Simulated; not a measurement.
Reactions of CH$_{7}$NOSi$_{2}$, SMILES `N=C(O)[SiH2][SiH3]`.

Computed with an electronic-structure code on PBE0-D4/def2-TZVP structures; ΔE is electronic, products minus reactants. CBS: MP2 limit from def2 TZ/QZ plus the TZ coupled-cluster correction, frozen cores. This one scheme is used for every species. Functionals use def2-TZVPP. Elements past krypton have def2 core potentials. For As, In, Sc, Se outer-core shells are correlated without core-valence functions, which leaves a few kJ/mol of doubt a bond. Scalar relativity is left out up to krypton. Each species was taken in one conformer, which may not be the lowest.

```json
{"reaction": "`N=C(O)[SiH2][SiH3]` + `BC=O` → `O=CB[SiH3]` + `N=C(O)[SiH3]`", "ωB97X-V (kJ/mol)": "15", "CCSD(T)/CBS(def2) (kJ/mol)": "14"}
{"reaction": "`N=C(O)[SiH2][SiH3]` + `B[SeH]` → `B[Se][SiH2][SiH3]` + `N=CO`", "ωB97X-V (kJ/mol)": "-66", "CCSD(T)/CBS(def2) (kJ/mol)": "-70"}
{"reaction": "`N=C(O)[SiH2][SiH3]` + `BNC=C` → `BN(C=C)[SiH2][SiH3]` + `N=CO`", "ωB97X-V (kJ/mol)": "-35", "CCSD(T)/CBS(def2) (kJ/mol)": "-39"}
{"reaction": "`N=C(O)[SiH2][SiH3]` + `[NH2][InH][OH]` → `[OH][InH][NH][SiH3]` + `N=C(O)[SiH3]`", "ωB97X-V (kJ/mol)": "-53", "CCSD(T)/CBS(def2) (kJ/mol)": "-57"}
{"reaction": "`N=C(O)[SiH2][SiH3]` + `[NH2][Sc]([OH])[O][SiH3]` → `[NH2][Sc]([O][SiH3])[O][SiH3]` + `N=C(O)[SiH3]`", "ωB97X-V (kJ/mol)": "-104", "CCSD(T)/CBS(def2) (kJ/mol)": "-109"}
{"reaction": "`N=C(O)[SiH2][SiH3]` + `[Cl][AlH][Cl]` → `[SiH3][Al]([Cl])[Cl]` + `N=C(O)[SiH3]`", "ωB97X-V (kJ/mol)": "-6", "CCSD(T)/CBS(def2) (kJ/mol)": "-8"}
{"reaction": "`N=C(O)[SiH2][SiH3]` + `O[SiH2]O` → `O[SiH2]O[SiH2][SiH3]` + `N=CO`", "ωB97X-V (kJ/mol)": "-106", "CCSD(T)/CBS(def2) (kJ/mol)": "-105"}
{"reaction": "`N=C(O)[SiH2][SiH3]` + `O[AsH2]` → `[SiH3]O[AsH2]` + `N=C(O)[SiH3]`", "ωB97X-V (kJ/mol)": "-86", "CCSD(T)/CBS(def2) (kJ/mol)": "-88"}
{"reaction": "`N=C(O)[SiH2][SiH3]` + NH₃ → `N=C(N)O` + disilane", "ωB97X-V (kJ/mol)": "1", "CCSD(T)/CBS(def2) (kJ/mol)": "14"}
{"reaction": "`N=C(O)[SiH2][SiH3]` + `O[SiH2][NH][AlH2]` → `[AlH2][NH][SiH2]O[SiH3]` + `N=C(O)[SiH3]`", "ωB97X-V (kJ/mol)": "-99", "CCSD(T)/CBS(def2) (kJ/mol)": "-101"}
```

Largest T1 diagnostic: 0.021, for `BC=O`.

Wall-clock times of runs on species here (4 to 16 atoms): PBE0-D4/def2-TZVPP single point (24 runs), 0.46 to 12 s each on 2 to 4 threads, plus one NVIDIA H100 GPU for 3 of the runs; PBE0-D4/def2-TZVP vibrational analysis (22 runs), 7.5 s to 3.5 min each on 2 to 4 threads, plus one NVIDIA H100 GPU for 3 of the runs. They ran on various AMD EPYC, Arm Neoverse and Intel Xeon processors (where recorded). Some hosts and some GPUs were shared, so the times are rough. The program was a development build.
